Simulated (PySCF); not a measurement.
**Removing the step error of a finite difference**

System: diantimony (Sb2), singlet, geometry from GFN2-xTB (core potentials on Sb). Level: PySCF with B3LYP/def2-SVP, polarisability. Sums are taken with unrounded values, so a last digit can differ.

Second differences of the energy in a field along z gave a polarisability along z of 130.543 bohr³ at step 0.005 and 130.355 bohr³ at step 0.02 (atomic units).

Problem. Extrapolate to zero step.

Solution. The leading error of a symmetric difference goes as h², so A(h) = A0 + c h². Then c = (130.355 - (130.543))/(0.02² - 0.005²) = -500 (atomic units) and A0 = 130.543 - c × 0.005² = 130.555 bohr³. The analytic value from the same program and level is 130.555 bohr³: the smaller step missed it by -0.013, the extrapolation by 0.000.
